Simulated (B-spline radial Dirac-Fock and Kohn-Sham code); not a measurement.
## Electron momentum distribution of Pa²⁸⁺: Compton profiles

System: Pa²⁸⁺, configuration 1s2 2s2 2p6 3s2 3p6 3d10 4s2 4p6 4d10 4f14 5s2 5p1.

Input file task.json (cfg lists n, l and occupation; rrms is the nuclear radius in fm):

```json
{"items": [{
  "Z": 91,
  "q": 28,
  "cfg": [[1, 0, 2], [2, 0, 2], [2, 1, 6], [3, 0, 2], [3, 1, 6], [3, 2, 10], [4, 0, 2], [4, 1, 6], [4, 2, 10], [4, 3, 14], [5, 0, 2], [5, 1, 1]],
  "A": 231,
  "rrms": 5.6995,
  "do": ["scatter"],
  "s": [0.0, 0.05, 0.1, 0.15, 0.2, 0.25, 0.3, 0.35, 0.4, 0.45, 0.5, 0.6, 0.7, 0.8, 0.9, 1.0, 1.1, 1.2, 1.4, 1.6, 1.8, 2.0, 2.5, 3.0, 3.5, 4.0, 5.0, 6.0],
  "pz": [0, 0.1, 0.2, 0.3, 0.4, 0.5, 0.6, 0.8, 1.0, 1.2, 1.4, 1.6, 1.8, 2.0, 2.5, 3.0, 4.0, 5.0, 7.0, 10.0, 15.0, 20.0, 30.0, 40.0, 60.0, 100.0],
  "hv_scatter": [1000, 2000, 17479.3, 20000, 30000, 100000, 200000, 1000000]
}]}
```

Run with: `python xray_run.py task.json out`

Calculated with a radial atomic solver, using the impulse approximation on relativistic Hartree-Fock (Dirac-Fock) wave functions, averaged over the configuration. pz is in atomic units of momentum; subshell profiles are per electron, for a selection of subshells; open shells are spread over both j values by their weights.

```
 pz   J total   J 3p1/2   J 4p3/2   J 4d3/2   J 5p3/2
  0     3.256    0.0345    0.0798    0.0588     0.145
0.3     3.245    0.0345    0.0798    0.0588     0.145
0.4     3.236    0.0345    0.0798    0.0588     0.145
0.5     3.225    0.0345    0.0798    0.0588     0.145
0.6     3.212    0.0345    0.0798    0.0588     0.145
0.8     3.180    0.0345    0.0798    0.0588     0.144
  1     3.140    0.0345    0.0797    0.0588     0.142
1.2     3.095    0.0345    0.0795    0.0587     0.140
1.4     3.046    0.0345    0.0793    0.0587     0.135
1.6     2.994    0.0345    0.0789    0.0587     0.130
1.8     2.941    0.0345    0.0783    0.0587     0.122
  2     2.887    0.0345    0.0776    0.0587     0.114
2.5     2.759    0.0344    0.0749    0.0584    0.0883
  3     2.642    0.0343    0.0708    0.0580    0.0620
  4     2.432    0.0340    0.0587    0.0556    0.0262
  5     2.209    0.0333    0.0435    0.0505    0.0162
  7     1.686    0.0308    0.0180    0.0342    0.0136
 10     1.044    0.0241   0.00624    0.0119   0.00315
 15    0.5246    0.0113   0.00487   0.00251   0.00164
 20    0.2985   0.00397   0.00170   0.00229  0.000664
 30    0.1200   0.00127  0.000399  0.000963  0.000119
 40   0.05766   0.00117  0.000338  0.000265  0.000103
 60   0.01898  0.000492  9.74e-05  2.25e-05  3.03e-05
100  0.004473  6.42e-05  6.90e-06    < 1e-6  2.14e-06
```

J(0) = 3.256. The 5s1/2 subshell gives the largest part, 13 %.

Mean momentum ⟨p⟩ by subshell (a.u.): 1s1/2 109, 2s1/2 38.8, 2p1/2 50.3, 2p3/2 40.8, 3s1/2 19.3, 3p1/2 22.9, 3p3/2 20.1, 3d3/2 24.1, 3d5/2 23.3, 4s1/2 10.4, 4p1/2 11.7, 4p3/2 10.5, 4d3/2 11.9, 4d5/2 11.5, 4f5/2 12.6, 4f7/2 12.5, 5s1/2 5.90, 5p1/2 6.42, 5p3/2 5.99.
